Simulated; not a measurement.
`C[SiH2][Se]C`. Charge 0, multiplicity 1.

```csv
atom,x (Å),y (Å),z (Å)
C1,0.335,-1.131,1.351
Si2,0.698,-0.960,-0.473
Se3,0.985,1.200,-1.121
C4,-0.842,1.803,-0.755
H5,-0.585,-0.607,1.619
H6,0.210,-2.185,1.616
H7,1.151,-0.717,1.946
H8,-0.417,-1.558,-1.258
H9,1.972,-1.637,-0.831
H10,-1.050,1.770,0.313
H11,-1.556,1.191,-1.303
H12,-0.903,2.832,-1.103
```

Task: List the harmonic frequencies (cm⁻¹, unscaled) at PBE0-D4/def2-TZVP. (Best estimate.)

Result: the program gave: 59, 110, 133, 167, 188, 391, 470, 609, 648, 683, 732, 878, 890, 914, 924, 936, 1273, 1306, 1444, 1449, 1464, 1471, 2198, 2225, 3050, 3076, 3132, 3145, 3176, 3178.

Task: Is this a minimum?

Result: Yes, all 30 modes are real.

Task: Give the ideal-gas thermochemistry at 298.15 K and 1 bar (rigid rotor, harmonic oscillator; point group C1, symmetry number 1).

Result: Zero-point energy 241.1 kJ/mol; H(298) − E = 263.6 kJ/mol; entropy 364.9 J/(mol·K), of which translation 170.4, rotation 113.7, vibration 80.8; G(298) − E = 154.8 kJ/mol. Modes under 100 cm⁻¹ are hindered rotations or soft bends, so the harmonic entropy is rough.

Task: And at 400, 500, 600, 800 and 1000 K?

Result: 
```
T (K)  H − E (kJ/mol)  S (J/mol/K)  G − E (kJ/mol)
  400           276.3        401.4           115.8
  500           290.9        433.7            74.0
  600           307.1        463.3            29.1
  800           343.7        515.7           -68.9
 1000           384.5        561.2          -176.7
```

Task: Rotational constants (cm⁻¹)?

Result: 0.1933, 0.06759, 0.05754.

Wall times of runs on this molecule (12 atoms): PBE0-D4/def2-TZVP relaxation, 18 s; PBE0-D4/def2-TZVP vibrational analysis, 2.3 min. They ran on 4 threads (processor not recorded). The program was a development build.
